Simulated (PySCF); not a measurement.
Ranking problems on computed properties.

Each SMILES stands for a single optimised conformer of the isolated species, non-relativistic unless stated. Electronic properties by PySCF.

The conformers computed, where there is a choice (atom-mapped SMILES and torsion angles):
- `[CH3:1][CH:2]([CH3:3])[SiH2:4]/[CH:5]=[CH:6]\[Cl:7]`: C1–C2–Si4–C5 -178°, C2–Si4–C5–C6 -70°
- `[CH3:1][CH:2]([CH3:3])[SiH2:4]/[CH:5]=[CH:6]/[Cl:7]`: C1–C2–Si4–C5 60°, C2–Si4–C5–C6 101°
- `[SiH3:1][CH2:2]/[CH:3]=[CH:4]/[CH2:5][CH2:6][Cl:7]`: Si1–C2–C3–C4 108°, C3–C4–C5–C6 122°, C4–C5–C6–Cl7 -179°
- `[CH3:1][SiH2:2]/[C:3]([F:4])=[CH:5]/[C:6]([F:7])([F:8])[F:9]`: C1–Si2–C3–F4 64°, C3–C5–C6–F7 60°
- `[CH3:1][NH:2][SiH2:3][Si@H:4]([NH2:5])[C:6]#[N:7]`: C1–N2–Si3–Si4 173°, N2–Si3–Si4–N5 170°, H–N5–Si4–Si3 52°, H–N5–Si4–Si3 -166°
- `[CH3:1][C:2]([CH3:3])([CH2:4][SH:5])[SiH2:6][F:7]`: C1–C2–C4–S5 -174°, C1–C2–Si6–F7 -46°, H–S5–C4–C2 83°

The conformers of `[SiH3][C@@H]1CC[C@@H](Cl)C1` aren't listed.

Question: Rank by static isotropic polarisability, highest first (PBE0/def2-SVPD at GFN2-xTB geometries).
A. `[SiH3]C/C=C/CCCl`
B. `CC(C)[SiH2]/C=C\Cl`
C. `CC(C)[SiH2]/C=C/Cl`
D. `[SiH3][C@@H]1CC[C@@H](Cl)C1`

Answer: A (107.0 au), C (104.1 au), B (101.0 au), D (97.5 au).

Question: Rank by lowest singlet excitation, lowest first (TDDFT PBE0/def2-SVPD at GFN2-xTB geometries).
A. `C1[C@@H](Cl)C[C@@H](C1)[SiH3]`
B. `CC(C)[SiH2]/C=C/Cl`
C. `CC(C)[SiH2]/C=C\Cl`
D. `[SiH3]C/C=C/CCCl`

Answer: C (5.95 eV), B (6.09 eV), D (6.29 eV), A (7.15 eV).

Give the two extremes of that set as wavelengths.

`CC(C)[SiH2]/C=C\Cl`: 208 nm; `[SiH3][C@@H]1CC[C@@H](Cl)C1`: 173 nm.

Question: Rank by smallest rotational constant, highest first (GFN2-xTB).
A. `CC(C)(CS)[SiH2]F`
B. `CN[SiH2][Si@H](N)C#N`
C. `C[SiH2]/C(F)=C/C(F)(F)F`
D. `Cl/C=C\[SiH2]C(C)C`
E. `C(=C\CCCl)/C[SiH3]`
F. `CC(C)[SiH2]/C=C/Cl`

Answer: A (0.973 GHz), D (0.909 GHz), B (0.773 GHz), F (0.683 GHz), C (0.620 GHz), E (0.450 GHz).

Timing: 7 timed runs behind this (inputs of 15 to 18 atoms) took 45 s to 1.9 min of wall time each (median 1.7 min), on one thread of various Arm Neoverse processors. The hosts were shared with other jobs.
